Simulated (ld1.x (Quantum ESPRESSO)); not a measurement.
**Logarithmic derivatives: gold (Au), TM semilocal**

Au, norm-conserving Troullier–Martins (semilocal form), made with ld1.x (Quantum ESPRESSO) 7.5 (revPBE, scalar-relativistic). Core [Kr] 4d10 4f14, reference 5s2 5p6 5d10 6s1 6p0. Waves: 5s (bound): rc 1.55 bohr; 5d (bound): rc 2.05 bohr; 5p (bound): rc 1.90 bohr. Local part: the p channel. Core correction: Bessel-smoothed model core inside 0.85 bohr.

Occupied shells without a wave of their own: 6s. They enter only through the test configuration that unscreens the potential, and ld1.x also counts them in the model core charge.

The phase is arctan(r·u′/u) with u = r·R(r), unwrapped; energies in Ry, scanned from -10 to 5 Ry. A pole is an energy at which the radial function vanishes at the test radius. The pseudo phase is shifted by a multiple of π to meet the all-electron one at the reference energy, and phase errors are pseudo minus all-electron; the curves can meet again beyond the range given. Levels narrower than the energy grid can be missing from the lists of poles.

| channel | radius (bohr) | reference energy (Ry) | poles, all-electron | poles, pseudo | unbroken range about the reference energy with phases within 0.05 rad | phase error 1 Ry above the reference energy (rad) |
| --- | --- | --- | --- | --- | --- | --- |
| s | 2.25 | -7.96 | -7.92, 3.30 | -7.96, 1.29 | not even at the reference energy | -0.001 |
| p | 2.25 | -4.39 | -4.27 | -4.29, 4.39 | not even at the reference energy | -0.004 |
| d | 2.25 | -0.50 | 0.21 | 0.18 | -0.5 to 3.8 | -0.005 |

The potential misses its own reference levels by up to 3.6 eV, so it is not fit for use. ld1.x takes every shell without a wave as core, so the model core holds the 6s electrons as well and exchange and correlation see them twice. This cancels in the reference configuration, but the file is broken for other ones, and its errors say nothing about a proper core correction.

Phases in the s channel:

```json
{"E (Ry)": "-10.00", "all-electron": "1.416", "pseudo": "1.416"}
{"E (Ry)": "-9.52", "all-electron": "1.411", "pseudo": "1.410"}
{"E (Ry)": "-9.04", "all-electron": "1.403", "pseudo": "1.403"}
{"E (Ry)": "-8.56", "all-electron": "1.390", "pseudo": "1.389"}
{"E (Ry)": "-8.08", "all-electron": "1.302", "pseudo": "1.257"}
{"E (Ry)": "-7.60", "all-electron": "-1.722", "pseudo": "-1.724"}
{"E (Ry)": "-7.12", "all-electron": "-1.743", "pseudo": "-1.744"}
{"E (Ry)": "-6.64", "all-electron": "-1.755", "pseudo": "-1.756"}
{"E (Ry)": "-6.16", "all-electron": "-1.766", "pseudo": "-1.767"}
{"E (Ry)": "-5.68", "all-electron": "-1.777", "pseudo": "-1.779"}
{"E (Ry)": "-5.20", "all-electron": "-1.790", "pseudo": "-1.793"}
{"E (Ry)": "-4.72", "all-electron": "-1.806", "pseudo": "-1.809"}
{"E (Ry)": "-4.24", "all-electron": "-1.824", "pseudo": "-1.829"}
{"E (Ry)": "-3.76", "all-electron": "-1.846", "pseudo": "-1.855"}
{"E (Ry)": "-3.28", "all-electron": "-1.875", "pseudo": "-1.889"}
{"E (Ry)": "-2.80", "all-electron": "-1.913", "pseudo": "-1.938"}
{"E (Ry)": "-2.32", "all-electron": "-1.967", "pseudo": "-2.014"}
{"E (Ry)": "-1.84", "all-electron": "-2.049", "pseudo": "-2.150"}
{"E (Ry)": "-1.36", "all-electron": "-2.187", "pseudo": "-2.454"}
{"E (Ry)": "-0.88", "all-electron": "-2.457", "pseudo": "-3.239"}
{"E (Ry)": "-0.40", "all-electron": "-3.026", "pseudo": "-4.092"}
{"E (Ry)": "0.08", "all-electron": "-3.775", "pseudo": "-4.436"}
{"E (Ry)": "0.56", "all-electron": "-4.208", "pseudo": "-4.589"}
{"E (Ry)": "1.04", "all-electron": "-4.415", "pseudo": "-4.678"}
{"E (Ry)": "1.52", "all-electron": "-4.528", "pseudo": "-4.740"}
{"E (Ry)": "2.00", "all-electron": "-4.600", "pseudo": "-4.791"}
{"E (Ry)": "2.48", "all-electron": "-4.651", "pseudo": "-4.840"}
{"E (Ry)": "2.96", "all-electron": "-4.689", "pseudo": "-4.892"}
{"E (Ry)": "3.44", "all-electron": "-4.721", "pseudo": "-4.957"}
{"E (Ry)": "3.92", "all-electron": "-4.749", "pseudo": "-5.050"}
{"E (Ry)": "4.40", "all-electron": "-4.775", "pseudo": "-5.208"}
{"E (Ry)": "4.88", "all-electron": "-4.800", "pseudo": "-5.545"}
```

Run time: the run behind this took 1.8 s on one thread (processor not recorded).
